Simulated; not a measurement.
All-electron atom: As3+ in [Ar] 3d10 4s1.75 5s0.25 (fractional occupations, a model configuration). All-electron calculation, Dirac Kohn-Sham, B86b exchange with PBE correlation, spin-unpolarised, spherical densities, finite nucleus; Fermi nuclear charge, rms radius 4.0968 fm. Program: a radial shooting solver on a logarithmic mesh with Libxc functionals.

Normalised radial functions P(r) = r R(r) (large component), r in bohr:

| r | 5s1/2 |
|---|---|
| 0.002326 | 0.0188 |
| 0.003103 | 0.0242 |
| 0.004138 | 0.0308 |
| 0.005475 | 0.0386 |
| 0.007303 | 0.0478 |
| 0.00974 | 0.0578 |
| 0.01289 | 0.0674 |
| 0.01719 | 0.0752 |
| 0.02274 | 0.0779 |
| 0.03033 | 0.0715 |
| 0.04046 | 0.0512 |
| 0.05353 | 0.0147 |
| 0.0714 | -0.0383 |
| 0.09447 | -0.0937 |
| 0.126 | -0.1304 |
| 0.168 | -0.1147 |
| 0.2223 | -0.0312 |
| 0.2966 | 0.1010 |
| 0.3955 | 0.2020 |
| 0.5233 | 0.1815 |
| 0.698 | 0.0109 |
| 0.9236 | -0.2194 |
| 1.232 | -0.3590 |
| 1.643 | -0.2492 |
| 2.174 | 0.0999 |
| 2.899 | 0.4867 |
| 3.867 | 0.6049 |
| 5.117 | 0.4134 |
| 6.824 | 0.1521 |
| 9.029 | 0.0282 |
| 12.04 | 0.0020 |

5s1/2: eigenvalue -18.087 eV, 4 radial nodes at r = 0.0584, 0.239, 0.708, 2.03 bohr, <r> = 3.85 bohr, 90 % of the charge inside 5.46 bohr.

Time and hardware: the run behind this took 0.12 s of wall time on one thread (processor not recorded).
